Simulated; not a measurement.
The numbers below are computed, except where a source is named.
All-electron atom: Db4+ in [Rn] 5f14 6d1.

Level of theory: scalar-relativistic Kohn-Sham, exchange-only LDA, spin-polarised, spherical densities, finite nucleus; open shells are filled with parallel spins first (spin-orbit coupling, left out, can overturn this in heavy ions); Fermi nuclear charge, rms radius 5.96 fm (estimated from 0.836 A^(1/3) + 0.57 fm) (a radial shooting solver on a logarithmic mesh with Libxc functionals).

Energy parts (hartree):
total: -39415.2810
kinetic: 49599.7215
electron-nucleus: -102637.5838
Hartree: 14194.9114
exchange: -572.3301

Orbitals (lengths in bohr, moments of r in powers of bohr; r(max) is where P^2 peaks):
orbital,occ.,eigenvalue (hartree),r(max)
1s down,1,-5936.847,0.006220
1s up,1,-5936.847,0.006220
2s up,1,-1172.837,0.03883
2s down,1,-1172.837,0.03883
2p up,3,-920.0296,0.03477
2p down,3,-920.0288,0.03477
3s up,1,-309.2803,0.1112
3s down,1,-309.2801,0.1112
3p up,3,-241.0904,0.1176
3p down,3,-241.0901,0.1176
3d up,5,-193.7168,0.09688
3d down,5,-193.7163,0.09688
4s up,1,-85.78097,0.2464
4s down,1,-85.78032,0.2464
4p up,3,-63.64084,0.2704
4p down,3,-63.64020,0.2704
4d up,5,-45.59936,0.2729
4d down,5,-45.59861,0.2729
4f up,7,-27.94165,0.2314
4f down,7,-27.94099,0.2314
5s up,1,-21.64439,0.4959
5s down,1,-21.64301,0.4959
5p up,3,-14.40311,0.5603
5p down,3,-14.40188,0.5603
5d up,5,-8.05662,0.6209
5d down,5,-8.05510,0.6210
6s up,1,-4.49417,1.021
6s down,1,-4.48237,1.020
6p up,3,-2.75323,1.245
6p down,3,-2.72939,1.242
5f up,7,-2.26728,0.7224
5f down,7,-2.26094,0.7221
6d up,1,-1.38052,1.691
6d down,0,-1.33864,1.677

The highest occupied level is 6d up at -37.566 eV. The electron density at the nucleus is 2.126e+07 e/bohr^3 (large components only). Spin moment in Bohr magnetons: 1. Summed over all electrons, <r^2> = 44.67 bohr^2, which gives a Langevin (diamagnetic) susceptibility term of -35.4 x 10^-6 cm^3/mol.

Cost: the run behind this took 0.35 s of wall time on one thread (processor not recorded).
